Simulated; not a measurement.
Computed with an electronic-structure code on PBE0-D4/def2-TZVP structures; ΔE is electronic, products minus reactants. CCSD(T)/CBS adds triple-zeta CCSD(T) − MP2 to the extrapolated MP2 energy (def2 sets, frozen cores). This one scheme is used for every species. Functionals use def2-TZVPP. B3LYP here is the variant with VWN-RPA as its local correlation; programs differ in this. For Ge outer-core shells are correlated without core-valence functions, which leaves a few kJ/mol of doubt a bond. Scalar relativity is left out up to krypton. Each species was taken in one conformer, which may not be the lowest.

Reaction (ligand exchange at a Ge–S bond): `CO[SiH2][S][GeH3]` + `BNC` → `B[N](C)[GeH3]` + `CO[SiH2]S`

`CO[SiH2][S][GeH3]`:

```xyz
13

C    -1.978    0.068    0.896
O    -0.947   -0.515    0.132
Si   -0.416    0.111   -1.290
S     1.462   -0.748   -1.732
Ge    2.406   -0.309    0.242
H    -2.960   -0.140    0.459
H    -1.855    1.154    0.980
H    -1.947   -0.364    1.898
H    -1.317   -0.218   -2.425
H    -0.330    1.590   -1.133
H     2.073   -1.422    1.243
H     1.893    1.047    0.750
H     3.917   -0.254   -0.020
```

`BNC`:

Cartesian coordinates in Å:
```
B 0.538 1.243 0.385
N 0.510 -0.046 -0.114
C -0.643 -0.907 -0.233
H -0.484 1.738 0.770
H 1.582 1.828 0.416
H 1.368 -0.465 -0.439
H -1.520 -0.377 0.138
H -0.828 -1.191 -1.274
H -0.523 -1.824 0.352
```

`B[N](C)[GeH3]`:

Cartesian coordinates in Å:
```
B -0.459 -1.129 1.125
N 0.022 -0.241 0.171
C 1.318 -0.399 -0.466
Ge -0.962 1.240 -0.379
H -1.537 -0.944 1.615
H 0.219 -2.069 1.443
H 1.813 -1.290 -0.078
H 1.964 0.465 -0.276
H 1.218 -0.507 -1.552
H -0.126 2.500 -0.093
H -2.283 1.249 0.389
H -1.186 1.126 -1.899
```

`CO[SiH2]S`:

```xyz
10

C     0.408    0.148   -1.621
O     0.401   -0.502   -0.369
Si   -0.078    0.243    1.010
S    -0.219   -1.174    2.581
H     0.597   -0.601   -2.391
H    -0.554    0.630   -1.832
H     1.197    0.906   -1.672
H    -1.385    0.909    0.760
H     0.919    1.240    1.477
H    -1.285   -1.801    2.056
```

Q: Is it downhill or uphill in electronic energy at CCSD(T)/CBS, and by how much? (Best estimate.)

A: Computed: Uphill: ΔE = +13.0 kcal/mol.

Q: What do these levels give: PBE0-D4, B3LYP-D4, PBE0, B3LYP, SCS-MP2/def2-TZVPP, CCSD(T)/def2-TZVPP? (Estimate.)

A: Computed: PBE0-D4 15.4, B3LYP-D4 14.2, PBE0 15.1, B3LYP 13.7, SCS-MP2/def2-TZVPP 11.9, CCSD(T)/def2-TZVPP 12.1 kcal/mol.

Largest T1 diagnostic among the species: 0.013.

In def2-TZVPP, CCSD(T) changes the Hartree–Fock value by −1.3 kcal/mol (the triples alone add +0.0 kcal/mol) and MP2 changes it by −0.9 kcal/mol.

Wall-clock times of runs on species here (9 to 13 atoms): PBE0-D4/def2-TZVPP single point (4 runs), 0.85 to 4.4 s each on 2 to 4 threads, plus one NVIDIA H100 GPU for one of the runs; B3LYP-D4/def2-TZVPP single point (4 runs), 1.1 to 6.5 s each on 2 to 4 threads, plus one NVIDIA H100 GPU for one of the runs; CCSD(T)/def2-TZVPP single point (4 runs), 2 to 10 s each on 2 to 4 threads, plus one NVIDIA H100 GPU for 3 of the runs; PBE0-D4/def2-TZVP relaxation (4 runs), 4.7 to 51 s each on 2 to 4 threads, plus one NVIDIA H100 GPU for 3 of the runs; PBE0-D4/def2-TZVP vibrational analysis (3 runs), 28 to 63 s each on 2 to 4 threads, plus one NVIDIA H100 GPU for 2 of the runs. They ran on AMD EPYC 7R13 or Arm Neoverse V2. The hosts and some GPUs were shared, and the program was a development build.
